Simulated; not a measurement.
Ionisation ladder of thorium, from Th to Th12+. Each ion is in the ground configuration listed by NIST, and IE = E(next ion) - E(this ion). Calculated with a radial shooting solver on a logarithmic mesh with Libxc functionals: Dirac Kohn-Sham, PBE, spin-unpolarised, spherical densities, finite nucleus; open shells fill j = l - 1/2 first; Fermi nuclear charge, rms radius 5.7848 fm.

\begin{tabular}{lrrrrrr}
species & configuration & E (hartree) & IE, Delta-SCF (eV) & IE, NIST (eV) & kind & error (eV) \\ \hline
Th & [Rn] 6d2 7s2 & -26522.1397 & 6.435 & 6.307 & exp. & +0.128 \\
Th+ & [Rn] 6d1 7s2 & -26521.9033 & 11.832 & 12.1 & exp. & -0.268 \\
Th2+ & [Rn] 5f1 6d1 & -26521.4684 & 17.842 & 18.32 & semi-emp. & -0.478 \\
Th3+ & [Rn] 5f1 & -26520.8128 & 29.403 & 28.65 & exp. & +0.755 \\
Th4+ & [Rn] & -26519.7322 & 58.605 & 58 & theory & +0.605 \\
Th5+ & [Hg] 6p5 & -26517.5785 & 70.553 & 69 & theory & +1.453 \\
Th6+ & [Hg] 6p4 & -26514.9858 & 82.869 & 82 & theory & +0.869 \\
Th7+ & [Hg] 6p3 & -26511.9404 & 95.517 & 95 & theory & +0.517 \\
Th8+ & [Hg] 6p2 & -26508.4302 & 119.63 & 118 & theory & +1.6 \\
Th9+ & [Hg] 6p1 & -26504.0340 & 134.08 & 133 & theory & +1.1 \\
Th10+ & [Hg] & -26499.1065 & 168.92 & 165 & theory & +3.9 \\
Th11+ & [Xe] 4f14 5d10 6s1 & -26492.8986 & 185.01 & 181 & theory & +4.0 \\
Th12+ & [Xe] 4f14 5d10 & -26486.0995 & 262.48 & 262 & theory & +0.5 \\
\end{tabular}

Reference values: NIST Atomic Spectra Database (exp. = measured, semi-emp. = semi-empirical, theory = theoretical value adopted there). Errors are taken from the NIST values before rounding. The ionisation energy per charge of the ion left behind rises most, in proportion, at Th4+ ([Rn]), from 7.351 to 11.721 eV. Against the entries that are not theoretical the mean signed error is 0.0 % and the largest +2.6 %. Spin polarisation and multiplet splitting are left out, so open shells lie too high by an amount that depends on their filling.

Beside tabulated values, note that spin-unpolarised runs miss the spin-polarisation part of the exchange energy of open shells.

Run times: 14 timed runs behind this took 0.2 to 8.1 s of wall time each (median 0.29 s), on one thread (processor not recorded).
